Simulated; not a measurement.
Results of a calculation; reference values are marked as such.
All-electron atom: Np0.5+ in [Rn] 5f(up 2, down 2) 7s2 6d(up 0.5, down 0) (fractional occupations, a model configuration).

Code: a radial shooting solver on a logarithmic mesh with Libxc functionals. Model: scalar-relativistic Kohn-Sham, r2SCAN, spin-polarised, spherical densities, finite nucleus; meta-GGA in the generalised Kohn-Sham scheme; Fermi nuclear charge, rms radius 5.7436 fm.

Energy parts (eV):
total: -782370.91
kinetic: 923088.34
electron-nucleus: -1982676.15
Hartree: 290310.49
exchange-correlation: -13093.59

Orbitals (lengths in bohr, moments of r in powers of bohr; r(90%) holds 90 % of the orbital's charge):
orbital  occ.  eigenvalue (eV)   <1/r>      <r>  r(90%)
1s up       1        -119162.1   125.0  0.01344  0.0249
1s down     1        -119162.1   125.0  0.01344  0.0249
2s up       1        -22414.88   29.49  0.05639  0.0882
2s down     1        -22414.86   29.49  0.05639  0.0882
2p up       3        -18561.65   24.49  0.05269  0.0862
2p down     3        -18561.64   24.49  0.05269  0.0862
3s up       1        -5698.690   10.87   0.1454   0.214
3s down     1        -5698.691   10.87   0.1454   0.214
3p up       3        -4627.991   9.467   0.1499   0.224
3p down     3        -4627.991   9.467   0.1499   0.224
3d up       5        -3709.634   8.762   0.1365   0.211
3d down     5        -3709.630   8.762   0.1365   0.211
4s up       1        -1474.124   4.742   0.3146   0.450
4s down     1        -1474.119   4.742   0.3146   0.450
4p up       3        -1123.250   4.168   0.3390   0.489
4p down     3        -1123.247   4.168   0.3390   0.489
4d up       5        -772.7790   3.762   0.3518   0.520
4d down     5        -772.7738   3.762   0.3518   0.520
4f up       7        -403.8771   3.417   0.3475   0.537
4f down     7        -403.8716   3.417   0.3475   0.537
5s up       1        -333.8882   2.136   0.6548   0.923
5s down     1        -333.8685   2.136   0.6548   0.923
5p up       3        -225.1149   1.845   0.7363    1.05
5p down     3        -225.1008   1.845   0.7363    1.05
5d up       5        -110.3114   1.536   0.8620    1.25
5d down     5        -110.3054   1.536   0.8621    1.25
5f up       2          -7.6558  0.9632    1.401    2.28
5f down     2          -7.5532  0.9681    1.391    2.26
6s up       1         -54.7089  0.9131    1.445    2.05
6s down     1         -54.6452  0.9149    1.442    2.05
6p up       3         -28.4480  0.7264    1.778    2.57
6p down     3         -28.2411  0.7294    1.772    2.55
6d up     0.5          -5.3970  0.4319    2.983    4.64
6d down     0          -5.0210  0.4313    2.995    4.68
7s up       1          -7.2307  0.3276    3.815    5.50
7s down     1          -6.9874  0.3219    3.873    5.60

The highest occupied level is 6d up at -5.397 eV. The electron density at the nucleus is 7.464e+06 e/bohr^3 (large components only). Summed over all electrons, <r^2> = 91.92 bohr^2, which gives a Langevin (diamagnetic) susceptibility term of -72.8 x 10^-6 cm^3/mol. The density falls to 0.001 e/bohr^3 at r = 5.15 bohr. The spin density at the nucleus is 2.682 e/bohr^3 (1s 0.067, 2s -0.293, 3s 0.097, 4s 0.297, 5s 0.135, 6s -7.130, 7s 9.510). Spin moment in Bohr magnetons: 0.5.

Run time: the run behind this took 0.44 s of wall time on one thread (processor not recorded).
